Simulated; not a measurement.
Reaction (substitution at a C–Si bond): `Cl[SiH2]CI` + `O=CO` → `O=COCI` + `[SiH3]Cl`

Gas-phase electronic energies from the program, PBE0-D4/def2-TZVP geometries. CBS: MP2 limit from def2 TZ/QZ plus the TZ coupled-cluster correction, frozen cores. This one scheme is used for every species. Functionals use def2-TZVPP. B3LYP here is the variant with VWN-RPA as its local correlation; programs differ in this. Elements past krypton have def2 core potentials. For I outer-core shells are correlated without core-valence functions, which leaves a few kJ/mol of doubt a bond. Each species was taken in one conformer, which may not be the lowest.

```
             level  ΔE (kJ/mol)  difference from CCSD(T)/CBS
            PBE-D4         86.0                         -6.5
         r2SCAN-D4         86.1                         -6.4
           PBE0-D4         90.8                         -1.7
          B3LYP-D4         83.4                         -9.1
            B2PLYP         84.5                         -8.0
               PBE         83.7                         -8.8
            r2SCAN         85.7                         -6.8
             B3LYP         79.5                        -13.0
     HF/def2-TZVPP         81.0                        -11.5
SCS-MP2/def2-TZVPP         88.1                         -4.4
   CCSD/def2-TZVPP         88.2                         -4.3
     HF/def2-QZVPP         80.9                        -11.6
    MP2/def2-QZVPP         97.6                          5.1
SCS-MP2/def2-QZVPP         91.2                         -1.3
      HF/CBS(def2)         80.8                        -11.7
     MP2/CBS(def2)         99.9                          7.4
       CCSD(T)/CBS         92.5                            0
```

Largest T1 diagnostic among the species: 0.016.

In def2-TZVPP, CCSD(T) changes the Hartree–Fock value by +6.3 kJ/mol (the triples alone add −0.9 kJ/mol) and MP2 changes it by +13.7 kJ/mol. The D4 term adds +3.9 kJ/mol with B3LYP and +2.1 kJ/mol with PBE0; it sums over pairs of atoms, weighted by their polarisabilities, and B3LYP, whose exchange is more repulsive, gets the larger term. From PBE to PBE0 (25 % exact exchange), in def2-TZVPP and without D4, ΔE moves by +4.9 kJ/mol.

CCSD(T)/CBS has its own doubt, a few kJ/mol and more with outer-core shells, so smaller differences from it don't rank the levels.

Wall-clock times of runs on species here (5 to 8 atoms): PBE-D4/def2-TZVPP single point (4 runs), 1.1 to 3.1 s each on 2 to 4 threads; B3LYP-D4/def2-TZVPP single point (4 runs), 1.6 to 4.4 s each on 2 to 4 threads; r2SCAN-D4/def2-TZVPP single point (4 runs), 2.3 to 4.4 s each on 2 to 4 threads; PBE0-D4/def2-TZVP relaxation (4 runs), 5.5 to 45 s each on 2 to 4 threads; CCSD(T)/def2-TZVPP single point (4 runs), 2.6 s to 1.8 min each on 2 to 4 threads; CCSD(T)/def2-QZVPP single point (2 runs), 24 s to 8 min each on 2 threads. They ran on AMD EPYC or Intel Xeon Platinum 8488C (where recorded). Some hosts were shared, and the program was a development build.
